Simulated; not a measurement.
Results of a calculation; reference values are marked as such.
Q: No4+, 98 electrons, occupied as [Xe] 4f14 5d10 5f12 6s1 6p6 7p1 (not the ground configuration). Code: a radial shooting solver on a logarithmic mesh with Libxc functionals. Model: Dirac Kohn-Sham, PBE, spin-unpolarised, spherical densities, finite nucleus; open shells fill j = l - 1/2 first; Fermi nuclear charge, rms radius 5.9 fm (estimated from 0.836 A^(1/3) + 0.57 fm).

Spin-orbit splittings of the eigenvalues, e(l+1/2) - e(l-1/2), with zeta = 2 splitting/(2l+1) and mean radii in bohr:

| shell | occ. | splitting (eV) | zeta (eV) | <r> j=l-1/2 | <r> j=l+1/2 |
|---|---|---|---|---|---|
| 2p | 6 | ? | ? | 0.03804 | 0.04974 |
| 3p | 6 | 1534 | 1023 | 0.1169 | 0.1377 |
| 3d | 10 | 290.0 | 116.0 | 0.1180 | 0.1240 |
| 4p | 6 | 420.2 | 280.1 | 0.2666 | 0.3060 |
| 4d | 10 | 73.71 | 29.48 | 0.2991 | 0.3103 |
| 4f | 14 | 20.72 | 5.920 | 0.2920 | 0.2973 |
| 5p | 6 | 110.8 | 73.89 | 0.5608 | 0.6427 |
| 5d | 10 | 16.38 | 6.550 | 0.6976 | 0.7247 |
| 5f | 12 | 2.652 | 0.7578 | 0.9481 | 0.9721 |
| 6p | 6 | 19.72 | 13.15 | 1.277 | 1.498 |
| 7p | 1 | 3.881 | 2.587 | 2.914 | 3.291 |

Estimate the 2p splitting.

A: 6486 eV (zeta = 4324 eV).

Time and hardware: the calculation behind this needed 0.27 s (wall time) on one thread (processor not recorded).
